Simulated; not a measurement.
One start relaxed at several levels (unnamed code in def2-TZVPD with def2 ECPs; no orbitals frozen; the program runs unrestricted): [IrH4]−, multiplicity 3.

```xyz
5

Ir    -0.0193     0.0172     0.0194
H      0.0100     0.0217     1.6818
H      1.6126     0.0026    -0.5452
H     -0.8052     1.3975    -0.5550
H     -0.7980    -1.4389    -0.6011
```
Charge -1, spin multiplicity 3.

MP2 started from a stationary point reached with r2SCANh/def2-TZVPD with def2 ECPs; CCSD(T) started from a stationary point reached with r2SCANh/def2-TZVPD with def2 ECPs. Bonds are judged by distance (1.2 times the sum of covalent radii, 1.32 for bridging hydrogen, 1.5 where pieces are held stiffly; atoms across a flat four-ring of two O, N, S or halogen bridges, and doubly bridged s-block atoms, are not joined).

The multiplicity alone is fixed; the levels may sit in different spatial states.

| level | first stationary point | lowering from it (kcal/mol) | final structure | point group | Ir–H bonds (Å) | lowest mode (cm⁻¹) | rough cost (core-s, shared machine) |
|---|---|---|---|---|---|---|---|
| r2SCANh | minimum | 0.0 | same bonds, four-coordinate with largest angles of 138° and 138° | D2d | 1.631 | 402 | 90 |
| CAM-B3LYP | minimum | 0.0 | same bonds, four-coordinate with largest angles of 141° and 141° | D2d | 1.643 to 1.644 | 432 | 60 |
| MP2 | minimum | 0.0 | same bonds, four-coordinate with largest angles of 135° and 135° | D2d | 1.599 | 240 | 80 (from a pre-relaxed start) |
| CCSD(T) | not tested (no Hessian) | 0.0 | same bonds, four-coordinate with largest angles of 139° and 139° | D2d | 1.634 | - | 2000 (from a pre-relaxed start) |

Spin–orbit coupling is left out, which matters for heavy atoms.
r2SCANh: At this level the state lies 14.8 kcal/mol above the end found at multiplicity 1.
r2SCANh, CAM-B3LYP: At the end point <S²> = 2.01.
CAM-B3LYP: At this level the state lies 15.4 kcal/mol above the end found at multiplicity 1.
MP2: At this level the state lies 33.1 kcal/mol above the end found at multiplicity 1.
MP2, CCSD(T): At the end point <S²> of the reference = 2.05.
CCSD(T): At this level the state lies 19.9 kcal/mol above the end found at multiplicity 1.
CCSD(T): Frozen orbitals beyond the core potentials: 0.
